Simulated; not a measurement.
At3+, 82 electrons, occupied as [Hg] 6p2.

Calculated with a radial shooting solver on a logarithmic mesh with Libxc functionals: scalar-relativistic Kohn-Sham, PBE, spin-polarised, spherical densities, finite nucleus; open shells are filled with parallel spins first (spin-orbit coupling, left out, can overturn this in heavy ions); Fermi nuclear charge, rms radius 5.5391 fm.

Energy parts (eV):
total: -621994.66
kinetic: 710088.94
electron-nucleus: -1555635.41
Hartree: 234711.86
exchange-correlation: -11160.05

Orbitals (lengths in bohr, moments of r in powers of bohr; <r^-3> diverges for s and p1/2):
orbital  occ.  eigenvalue (eV)      <r^2>  <r^-3>
1s up       1        -95887.81  0.0003253       -
1s down     1        -95887.76  0.0003253       -
2s up       1        -17410.22   0.004911       -
2s down     1        -17410.20   0.004911       -
2p up       3        -14818.47   0.004236   34170
2p down     3        -14818.44   0.004236   34170
3s up       1        -4271.062    0.03151       -
3s down     1        -4271.033    0.03151       -
3p up       3        -3535.338    0.03294    8038
3p down     3        -3535.304    0.03294    8038
3d up       5        -2817.537    0.02731   952.5
3d down     5        -2817.507    0.02731   952.5
4s up       1        -1029.133     0.1489       -
4s down     1        -1029.084     0.1489       -
4p up       3        -788.0615     0.1713    2018
4p down     3        -788.0092     0.1713    2018
4d up       5        -519.1182     0.1903   213.6
4d down     5        -519.0593     0.1903   213.7
4f up       7        -224.9066     0.2070   45.00
4f down     7        -224.8405     0.2070   45.01
5s up       1        -216.6122     0.6958       -
5s down     1        -216.4680     0.6956       -
5p up       3        -147.0676     0.9001   409.5
5p down     3        -146.9171     0.8983   409.7
5d up       5         -69.7331      1.428   31.10
5d down     5         -69.3774      1.408   31.43
6s up       1         -47.9496      3.828       -
6s down     1         -46.3627      3.786       -
6p up       2         -33.0930      5.660   57.51
6p down     0         -31.2934      5.704   57.93

The highest occupied level is 6p up at -33.093 eV. The density falls to 0.001 e/bohr^3 at r = 3.75 bohr. Spin moment in Bohr magnetons: 2. Summed over all electrons, <r^2> = 46.60 bohr^2, which gives a Langevin (diamagnetic) susceptibility term of -36.9 x 10^-6 cm^3/mol. For comparison, the ionisation energy in NIST's Atomic Spectra Database is 39.650 eV (semi-empirical). In exact Kohn-Sham theory the highest level is minus the ionisation energy, but local and semilocal functionals leave it too shallow, through self-interaction and a potential that decays too fast; potentials with the right tail come closer. The spin density at the nucleus is -16.81 e/bohr^3 (1s -1.23, 2s 0.42, 3s 0.43, 4s 0.20, 5s 0.83, 6s -17.47). The electron density at the nucleus is 3.807e+06 e/bohr^3 (large components only).

Timing: the calculation behind this took 0.29 s on one thread (processor not recorded).
